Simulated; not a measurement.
The numbers below are computed, except where a source is named.
Charge is removed step by step from the 4p up level of Cm65+, starting from [Ar] 3d10 4s2 4p(up 1, down 0). Code: a radial shooting solver on a logarithmic mesh with Libxc functionals. Model: scalar-relativistic Kohn-Sham, PBE, spin-polarised, spherical densities, finite nucleus; Fermi nuclear charge, rms radius 5.8153 fm.

removed (e)  E - E(0) (eV)  eigenvalue (eV)  E minus straight line (eV)
0                    0.000          -4556.7                       0.000
0.1                 455.74          -4564.5                      -3.484
0.2                 912.27          -4572.3                      -6.190
0.3                 1369.6          -4580.0                      -8.121
0.4                 1827.6          -4587.7                      -9.277
0.5                 2286.5          -4595.5                      -9.660
0.6                 2746.1          -4603.2                      -9.270
0.7                 3206.5          -4610.9                      -8.109
0.8                 3667.6          -4618.6                      -6.176
0.9                 4129.6          -4626.3                      -3.473
1                   4592.3          -4634.0                       0.000

Removing the whole electron costs 4592.3 eV by Delta-SCF, against 4556.7 eV from minus the eigenvalue at the starting occupation. Slater's transition state (half an electron removed) gives 4595.5 eV. Integrating minus the eigenvalue over the occupation (Janak's theorem) gives 4595.4 eV. In this scalar-relativistic scheme the density is built from large components alone, so the theorem holds only approximately. The mean slope of the eigenvalue, de/dn, is 77.2 eV per electron. Ionisation energy of Cm65+ in the NIST Atomic Spectra Database: 4880 eV (theoretical).

Beside tabulated values, note that scalar-relativistic runs lack spin-orbit coupling.

Cost: 11 timed runs behind this took 0.21 to 0.24 s of wall time each (median 0.22 s), on one thread (processor not recorded).
